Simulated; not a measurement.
An input meant for AlMe2F (C₂H₆AlF) (charge 0, singlet).

```yaml
crystal:
  periodic: [false, false, false]
  atoms:
    - {symbol: Al, position_ang: [-0.338758, -0.577705, -0.004254]}
    - {symbol: C, position_ang: [1.615419, -0.683202, -0.000433]}
    - {symbol: H, position_ang: [2.032191, -0.240695, 0.930296]}
    - {symbol: H, position_ang: [2.049181, -0.102673, -0.842881]}
    - {symbol: H, position_ang: [1.987244, -1.724939, -0.075174]}
    - {symbol: C, position_ang: [-1.384344, 1.076573, 0.005681]}
    - {symbol: H, position_ang: [-1.229949, 1.642819, -0.938565]}
    - {symbol: H, position_ang: [-1.065043, 1.750563, 0.829280]}
    - {symbol: H, position_ang: [-2.472406, 0.893294, 0.113556]}
    - {symbol: F, position_ang: [-1.193526, -2.034034, -0.017506]}
basis:
  gaussian: {orbitals: cc-pVTZ-PP, nuclear_model: gaussian}
hamiltonian: {xc: {name: B97}, pseudopotentials: {relativity: none}}
scf: {lower_state_search: off}
output: {forces: true}
```

```sh
$ dft run in.yaml --threads 4 --pin off --events-out ev --progress --plain --max-ram 3916MiB
```

Shortened log:

```
Functional definition: B97
Error: [file] the basis set cc-pVTZ-PP has no functions for Al
```

Q: What is wrong with this run?

A: The basis set is misnamed or doesn't suit the job. The program refused the input.

Timing: the run behind this (10 atoms in its input) lasted 0.05 s of wall time on 4 threads of Arm Neoverse V2. The host was shared, so the time is rough. The program was a development build.
